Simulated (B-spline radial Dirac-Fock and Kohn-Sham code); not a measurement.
# Auger decay of the 3p1/2 hole in At⁴⁺

System: astatine as At⁴⁺ in the configuration [Xe] 4f14 5d10 6s2 6p1.

Input of the calculation (task.json; shells as n, l, electrons):

```json
{"items": [{
  "Z": 85,
  "q": 4,
  "cfg": [[1, 0, 2], [2, 0, 2], [2, 1, 6], [3, 0, 2], [3, 1, 6], [3, 2, 10], [4, 0, 2], [4, 1, 6], [4, 2, 10], [4, 3, 14], [5, 0, 2], [5, 1, 6], [5, 2, 10], [6, 0, 2], [6, 1, 1]],
  "A": 210,
  "rrms": 5.5391,
  "do": ["binding", "quiet", "decay"],
  "holes": ["K", "L1", "L2", "L3", "M1", "M2", "M3", "M4", "M5", "N1", "N2", "N3", "N4", "N5", "N6", "N7"]
}]}
```

Command: `python xray_run.py task.json out`

Level of theory: one-electron (LDA, Dirac) transition rates at Dirac-Fock energies; a radial finite-basis atomic code. Kinetic energies are configuration averages from the vacuum level; the two-hole energies are estimated from single-hole states.

| transition | kinetic energy (eV) | width (meV) | share (%) |
| --- | --- | --- | --- |
| M2-M4N2 | 93.69 | 809 | 6.1 |
| M2-M5N2 | 214.2 | 903 | 6.8 |
| M2-M4N3 | 243.6 | 698 | 5.2 |
| M2-M3N6 | 284.6 | 482 | 3.6 |
| M2-M3N7 | 291.9 | 423 | 3.2 |
| M2-M4N4 | 471.5 | 288 | 2.2 |
| M2-M4N5 | 498.2 | 386 | 2.9 |
| M2-M4N6 | 798.9 | 2500 | 18.7 |
| M2-M4N7 | 803.9 | 3900 | 29.2 |
| M2-M4O1 | 820.6 | 178 | 1.3 |
| M2-M4O2 | 873.7 | 141 | 1.1 |
| M2-N2N3 | 2248.6 | 139 | 1.0 |
| M2-N2N4 | 2479.4 | 142 | 1.1 |
| M2-N2N5 | 2502.2 | 224 | 1.7 |
| M2-N2N7 | 2806.2 | 149 | 1.1 |
| M2-N6N7 | 3507.1 | 150 | 1.1 |

Coster-Kronig rates are the weakest part of this model and often come out 1.5 to 2.5 times too large. The listed channels hold 86 % of the non-radiative rate. Summed by principal shells, of 13.4 eV in all: MMN 81.1 %, MNN 9.2 %, MMO 7.1 %, MNO 2.0 %, MMP 0.5 %.
